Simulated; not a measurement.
Species: Re0.25+. Configuration: [Xe] 4f14 6s2 5d(up 4.75, down 0) (fractional occupations, a model configuration). Calculated with a radial shooting solver on a logarithmic mesh with Libxc functionals: scalar-relativistic Kohn-Sham, PBE, spin-polarised, spherical densities, point nucleus.

Unscreened Slater integrals over Kohn-Sham orbitals (hartree). They are taken over the spin-up orbitals.

integral,value
"F0(6s,6s)",0.30896
"F0(6s,5d)",0.36024
"G2(6s,5d)",0.10108
"F0(6s,4f)",0.40758
"G3(6s,4f)",0.011494
"F0(6s,5p)",0.38630
"G1(6s,5p)",0.028843
"F0(5d,5d)",0.48938
"F2(5d,5d)",0.24834
"F4(5d,5d)",0.16202
"F0(5d,4f)",0.64377
"F2(5d,4f)",0.14081
"F4(5d,4f)",0.064811
"G1(5d,4f)",0.051456
"G3(5d,4f)",0.045245
"G5(5d,4f)",0.035358
"F0(5d,5p)",0.57794
"F2(5d,5p)",0.27282
"G1(5d,5p)",0.31905
"G3(5d,5p)",0.19591
"F0(4f,4f)",1.5820
"F2(4f,4f)",0.76814
"F4(4f,4f)",0.48534
"F6(4f,4f)",0.35016
"F0(4f,5p)",0.91177
"F2(4f,5p)",0.28803
"G2(4f,5p)",0.12354
"G4(4f,5p)",0.10038
"F0(5p,5p)",0.74315
"F2(5p,5p)",0.40027

Derived for the open shells (J is the average intra-shell exchange parameter used in DFT+U). 5d: Racah B = F2/49 - 5 F4/441 = 0.003231 hartree, C = 35 F4/441 = 0.01286 hartree, C/B = 3.98, F4/F2 = 0.652, J = (F2 + F4)/14 = 0.02931 hartree.

The run behind this took 0.35 s of wall time on one thread (processor not recorded).
